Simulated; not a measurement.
Cl2FH2Si2 (`F[SiH](Cl)[SiH]Cl`) radical. The species carries charge 0 and has multiplicity 2.

```xyz
7

F     1.235   -1.271   -1.270
Si    0.899   -0.297   -0.055
Cl    2.157    1.312   -0.136
Si   -1.262    0.538   -0.333
Cl   -2.652   -0.930    0.051
H     1.176   -1.049    1.190
H    -1.552    1.697    0.554
```

(1) What are the harmonic wavenumbers in cm⁻¹ at PBE0-D4/def2-TZVP (finite differences of forces, unscaled)? (Best estimate.)

(2) Is this a minimum?

(3) Give the ideal-gas thermochemistry at 298.15 K and 1 bar (rigid rotor, harmonic oscillator; point group C1, symmetry number 1).

(4) And at 400, 500, 600, 800 and 1000 K?

(5) Rotational constants (cm⁻¹)?

## Answers

(1) Computed: 35, 71, 145, 194, 256, 424, 485, 549, 566, 724, 767, 810, 903, 2205, 2235.

(2) Yes, all 15 modes are real.

(3) Zero-point energy 62.0 kJ/mol; H(298) − E = 83.9 kJ/mol; entropy 381.6 J/(mol·K), of which translation 171.2, rotation 122.0, vibration 82.7, electronic 5.8; G(298) − E = -29.8 kJ/mol. Modes under 100 cm⁻¹ are hindered rotations or soft bends, so the harmonic entropy is rough.

(4) 
| T (K) | H − E (kJ/mol) | S (J/mol/K) | G − E (kJ/mol) |
| --- | --- | --- | --- |
| 400 | 95.3 | 414.2 | -70.4 |
| 500 | 107.4 | 441.2 | -113.2 |
| 600 | 120.2 | 464.5 | -158.5 |
| 800 | 147.2 | 503.3 | -255.5 |
| 1000 | 175.5 | 534.8 | -359.4 |

(5) 0.1361, 0.02946, 0.02548.

Wall times of runs on this molecule (7 atoms): PBE0-D4/def2-TZVP relaxation, 20 s; PBE0-D4/def2-TZVP vibrational analysis, 49 s. They ran on 4 threads (processor not recorded). The program was a development build.
